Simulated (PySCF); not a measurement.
TcMe(NH3)O3, CH₆NO₃Tc (singlet state).
Bonds: Tc1–C2, Tc1–N6, Tc1–O10, Tc1–O11, Tc1–O12. Hydrogens: H3, H4, H5 on C2; H7, H8, H9 on N6.

Computed by this run: PySCF 2.14.0, PBE0-D3(BJ)/def2-SVP geometry optimisation, gas phase, def2 core potentials past Kr; density fitting, grid level 1; the optimiser is geomeTRIC in internal coordinates, started from a GFN2-xTB structure with every atom displaced at random (about 0.03 Å).

Step 2: E = -10949.6326 eV
```
atom  x, y, z in Å  |  force x, y, z in eV/Å
Tc1     0.0171   -0.0396    0.1799    0.501  -0.193  -0.228
C2     -0.0127   -0.0279    2.2499    0.171  -0.210  -0.045
H3     -1.0496    0.0466    2.5972   -0.076   0.011   0.036
H4      0.5839    0.8211    2.6001   -0.005   0.149   0.055
H5      0.4465   -0.9644    2.6015   -0.064   0.018   0.006
N6     -0.0008    0.0416   -2.3355    0.126  -0.221  -0.185
H7     -0.9388    0.0184   -2.7365   -0.005   0.029   0.093
H8      0.5021   -0.7564   -2.7237    0.000  -0.023   0.007
H9      0.4606    0.8765   -2.6953   -0.024   0.048   0.070
O10     1.6905   -0.0204   -0.0467   -0.640  -0.136   0.054
O11    -0.7881    1.3944   -0.0985   -0.211   0.208   0.135
O12    -0.8249   -1.4748   -0.0725    0.227   0.321   0.002
```

Step 3: E = -10949.6477 eV
```
atom  x, y, z in Å  |  force x, y, z in eV/Å
Tc1     0.0070    0.0050    0.1689   -0.092  -0.121   0.056
C2     -0.0024   -0.0373    2.2344    0.043   0.012   0.117
H3     -1.0410    0.0300    2.5869    0.009  -0.005   0.016
H4      0.5845    0.8175    2.6007   -0.044  -0.009   0.024
H5      0.4553   -0.9791    2.5689   -0.009   0.011   0.010
N6      0.0180    0.0050   -2.3275   -0.003   0.161  -0.146
H7     -0.9289   -0.0064   -2.7075    0.024  -0.013   0.041
H8      0.5165   -0.7898   -2.7284   -0.009   0.017   0.069
H9      0.4694    0.8532   -2.6712   -0.009  -0.046  -0.014
O10     1.6643   -0.0081   -0.0590    0.246   0.059  -0.068
O11    -0.8292    1.4398   -0.0385   -0.010   0.186  -0.118
O12    -0.8277   -1.4147   -0.1079   -0.146  -0.253   0.013
```

Step 4: E = -10949.6541 eV
```
atom  x, y, z in Å  |  force x, y, z in eV/Å
Tc1    -0.0020   -0.0154    0.1728    0.010   0.285   0.009
C2     -0.0014   -0.0359    2.2505    0.029   0.015  -0.047
H3     -1.0392    0.0307    2.6062    0.004  -0.007  -0.002
H4      0.5823    0.8236    2.6113   -0.038  -0.010  -0.011
H5      0.4585   -0.9735    2.5925   -0.002  -0.005   0.002
N6      0.0261    0.0226   -2.3467   -0.089  -0.026   0.012
H7     -0.9255    0.0037   -2.7127    0.029   0.000  -0.012
H8      0.5221   -0.7798   -2.7333   -0.007   0.022   0.016
H9      0.4759    0.8664   -2.6995    0.000  -0.013   0.012
O10     1.6548   -0.0169   -0.0787    0.006  -0.039   0.051
O11    -0.8245    1.4303   -0.0578    0.080  -0.183   0.015
O12    -0.8412   -1.4408   -0.0845   -0.022  -0.038  -0.045
```

Question: Estimate the geometry and energy of step 5. (The exact step hangs on the optimiser's Hessian estimate; all steps are aligned on step 4, rigid shifts and turns removed.)

Answer: E = -10949.6551 eV, largest force 0.095 eV/Å
```
atom  x, y, z in Å  |  force x, y, z in eV/Å
Tc1     0.0155   -0.0131    0.1716   -0.070  -0.062   0.010
C2     -0.0043   -0.0349    2.2486    0.024  -0.017  -0.046
H3     -1.0446    0.0285    2.5965   -0.010  -0.006  -0.008
H4      0.5724    0.8255    2.6149   -0.010   0.019   0.005
H5      0.4552   -0.9714    2.5944   -0.001   0.002   0.000
N6      0.0093    0.0242   -2.3446    0.062  -0.015   0.020
H7     -0.9379    0.0039   -2.7199   -0.003   0.002   0.019
H8      0.5098   -0.7781   -2.7245   -0.005  -0.003  -0.011
H9      0.4640    0.8659   -2.6959   -0.008   0.002  -0.009
O10     1.6772   -0.0234   -0.0560   -0.062   0.000  -0.030
O11    -0.8063    1.4271   -0.0681    0.029   0.004   0.028
O12    -0.8245   -1.4391   -0.0970    0.055   0.073   0.024
```

The energy changes by -0.0010 eV. The first-order estimate −F·Δx gives -0.0062 eV and the mean of the old and new forces, exact on a quadratic surface, -0.0015 eV. The step makes an angle of 74° with the force vector and moves no atom by more than 0.033 Å.

The cost below is that of the whole optimisation. The run took 92 s wall on one thread, Arm Neoverse V1 (aarch64), no GPU, shared host with 32 logical CPUs at a one-minute load of 12, and the process peaked at 0.55 GiB of memory.
